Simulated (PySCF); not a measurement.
Species: C₃H₄ClFO₂.
Numbering: `[O:1]=[C:2]([OH:3])[CH2:4][C@H:5]([F:6])[Cl:7]` (hydrogens: H8 on O3; H9, H10 on C4; H11 on C5)

Geometry (PBE0-D3(BJ)/def2-SVP, Å), atoms numbered from 1 in this order:
```
atom  x, y, z in Å
O1     0.3664   -0.8648   -1.6993
C2     0.3499    0.1946   -1.1315
O3     0.9445    1.2911   -1.6040
C4    -0.3712    0.4560    0.1648
C5    -0.4702   -0.7891    1.0120
F6    -1.3479   -0.5870    2.0203
Cl7    1.1268   -1.2026    1.6940
H8     1.3515    1.0451   -2.4500
H9    -1.3969    0.7772   -0.0859
H10    0.1045    1.2726    0.7244
H11   -0.7845   -1.6580    0.4168
```

Method: PySCF, PBE0-D3(BJ)/def2-SVP geometry optimisation, gas phase.

Masses are those of the commonest isotopes; rigid-rotor values at the optimised geometry. The values belong to one conformer with, in the numbering `[O:1]=[C:2]([OH:3])[CH2:4][C@H:5]([F:6])[Cl:7]`, O1–C2–O3–H 0°, O1–C2–C4–C5 29°, C2–C4–C5–F6 -167°.

Problem. Give the principal moments of inertia and the rotational constants in MHz.

Solution. Ia = 144.15, Ib = 378.55, Ic = 435.23 u·Å²; 505379 MHz·u·Å²/I gives A = 3506, B = 1335, C = 1161 MHz.

Problem. Classify the top.

Solution. An asymmetric top; Ray's κ = -0.852.

Problem. Is it planar, by Δ = Ic − Ia − Ib?

Solution. Not planar: Δ = Ic − Ia − Ib = -87.48 u·Å². For a rigid frame Δ = −2 Σ m c², so Σ m c² = 43.74 u·Å² lies off the ab plane: 4.45 from hydrogen and 39.29 from heavier atoms. The atom farthest from that plane is 1.48 Å away.

Problem. Give the other two planar moments, Paa and Pbb, and the rms extents of the mass along the axes.

Solution. Paa = Σ m a² = (Ib + Ic − Ia)/2 = 334.81 and Pbb = Σ m b² = (Ia + Ic − Ib)/2 = 100.42 u·Å². With the mass M = 125.99 u, the rms extents √(P/M) along a, b and c are 1.63, 0.89, 0.59 Å.

Problem. List the rotational levels J(Ka,Kc) to J = 2 (MHz).

Solution. Above 0(0,0):
J = 1: 1(0,1) 2496, 1(1,1) 4667, 1(1,0) 4841
J = 2: 2(0,2) 7479, 2(1,2) 9486, 2(1,1) 10007, 2(2,1) 16519, 2(2,0) 16530
The levels of one J sum to (2J + 1)J(J + 1)(A + B + C)/3.

Problem. Which types of transition are allowed, and where do some lines up to J = 4 fall?

Solution. The dipole components are |μa| = 2.10 D, |μb| = 1.00 D, |μc| = 0.77 D. The squared components, which scale the intensities, stand as 1.00 : 0.23 : 0.14 (a : b : c). Some of the stronger lines:

```
type  branch         J(Ka,Kc)    MHz  lower level (cm⁻¹)
   c       Q  4(1,4) ← 4(0,4)   1512               0.828
   c       Q  2(1,2) ← 2(0,2)   2007               0.249
   c       Q  1(1,1) ← 1(0,1)   2171               0.083
   b       R  2(0,2) ← 1(1,1)   2812               0.156
   a       R  2(1,2) ← 1(1,1)   4819               0.156
   a       R  2(1,1) ← 1(1,0)   5166               0.161
   b       Q  3(2,1) ← 3(1,2)   6308               0.592
   b       Q  2(2,0) ← 2(1,1)   6522               0.334
   b       R  2(1,2) ← 1(0,1)   6989               0.083
   a       R  3(2,1) ← 2(2,0)   7529               0.551
   a       R  3(1,2) ← 2(1,1)   7743               0.334
   a       R  4(1,4) ← 3(1,3)   9618               0.557
   a       R  4(3,1) ← 3(3,0)  10006               1.178
   c       R  3(1,2) ← 2(0,2)  10272               0.249
   b       Q  4(3,2) ← 4(2,3)  11321               1.134
   c       R  2(2,0) ← 1(1,0)  11689               0.161
   c       R  2(2,1) ← 1(1,1)  11852               0.156
   b       R  2(2,0) ← 1(1,1)  11863               0.156
   c       R  3(2,1) ← 2(1,1)  14051               0.334
   c       Q  4(4,1) ← 4(3,1)  15784               1.511
   b       Q  4(4,0) ← 4(3,1)  15784               1.511
   c       R  4(2,2) ← 3(1,2)  16383               0.592
   c       R  4(2,3) ← 3(1,3)  17278               0.557
   c       R  4(4,1) ← 3(3,1)  25791               1.178
   b       R  4(4,0) ← 3(3,1)  25791               1.178
```

Problem. Estimate the classical rotational partition function at 200 K, 298.15 K and 500 K.

Solution. Point group C1, symmetry number σ = 1; q = (√π/σ)·√((kT/h)³/(ABC)), k/h = 20836.6 MHz/K: 205000 at 200 K, 372000 at 298.15 K, 808000 at 500 K.

No frequency check. No vibrational averaging or centrifugal distortion is included, and the geometry carries the error of its method. Quadrupole hyperfine structure (35Cl) is left out.

Cost: the PBE0-D3(BJ)/def2-SVP geometry optimisation behind this (11 atoms in its input) took 44 s on one thread of Arm Neoverse V2, with a peak memory of 0.54 GiB. The host was shared, so the time is rough.
